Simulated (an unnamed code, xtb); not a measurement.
**Two structures of C3H6BO+**

We compare a, a singlet given by its coordinates, with b, `B1CCC=[O+]1`, a singlet. Both are isolated ions in the gas phase, relaxed with PBE0-D3(BJ)/def2-SVP; the shapes shown needn't be the lowest conformers.

a (Å):

```xyz
11

C    -1.6099    0.3260   -1.8016
C    -0.9830   -0.3549    3.0933
C    -1.2079   -1.1196    2.0401
B    -1.4582   -0.1580   -0.3916
O    -1.3311   -0.5438    0.7693
H    -1.0747   -0.3485   -2.4915
H    -2.6765    0.3540   -2.0821
H    -1.1877    1.3409   -1.8973
H    -0.8922   -0.8363    4.0692
H    -0.8848    0.7311    3.0303
H    -1.3213   -2.2030    1.9945
```

Close contacts (Å): C1–B4 1.50, C2–C3 1.32, C3–O5 1.40, B4–O5 1.23, C1–H6 1.10, C1–H7 1.10, C1–H8 1.10, C2–H9 1.09, C2–H10 1.09, C3–H11 1.09.

b (Å):

```xyz
11

C    -0.9390    0.6274    0.2381
C    -1.3323   -0.0737    1.5382
C    -1.8615   -1.3638    1.1146
B    -1.3092   -0.4100   -0.8502
O    -1.8643   -1.5737   -0.1320
H    -1.2559   -0.4849   -2.0378
H    -1.4705    1.5823    0.0761
H     0.1313    0.8962    0.1882
H    -0.5141   -0.2535    2.2667
H    -2.1009    0.4344    2.1573
H    -2.2537   -2.1647    1.7608
```

Problem. Estimate E(b) − E(a) at the level CCSD(T)/def2-SVP + ΔMP2/def2-TZVPP.

Solution. Too close to call at this level: CCSD(T)/def2-SVP + ΔMP2/def2-TZVPP gives E(b) − E(a) = +0.33 kcal/mol.

The same difference at several levels:

```tsv
level	geometry	E(b) − E(a) (kcal/mol)	departure from the last row (kcal/mol)	job, with rough time for the two
GFN2-xTB	GFN2-xTB	+8.91	+8.58	optimisation
HF/STO-3G	GFN2-xTB	−12.10	−12.43	single point, 1.6 s
r2SCAN-D4/def2-SVP	GFN2-xTB	−0.05	−0.37	single point, 8.1 s
PBE0-D3(BJ)/def2-SVP	PBE0-D3(BJ)/def2-SVP	−2.08	−2.41	optimisation, 80 s
HF/def2-SVP	PBE0-D3(BJ)/def2-SVP	+0.19	−0.14	part of the CCSD(T) run
MP2/def2-SVP	PBE0-D3(BJ)/def2-SVP	+2.15	+1.83	part of the CCSD(T) run
CCSD(T)/def2-SVP	PBE0-D3(BJ)/def2-SVP	+2.30	+1.97	single point
CCSD(T)/def2-SVP + ΔMP2/def2-TZVPP	PBE0-D3(BJ)/def2-SVP	+0.33		single point, 66 s
```

The largest departure from CCSD(T)/def2-SVP + ΔMP2/def2-TZVPP is that of HF/STO-3G, 12.43 kcal/mol. A small imaginary or near-zero mode remains, so no thermal terms are given. The last row adds to CCSD(T) the change of the MP2 difference between the two basis sets, here −1.97 kcal/mol.

The correlated steps freeze 5 core orbitals. Programs: unnamed code, xtb 6.7.1; the last row on 2 threads of Intel(R) Xeon(R) Processor @ 2.50GHz (Skylake/Cascade Lake) on a shared host.
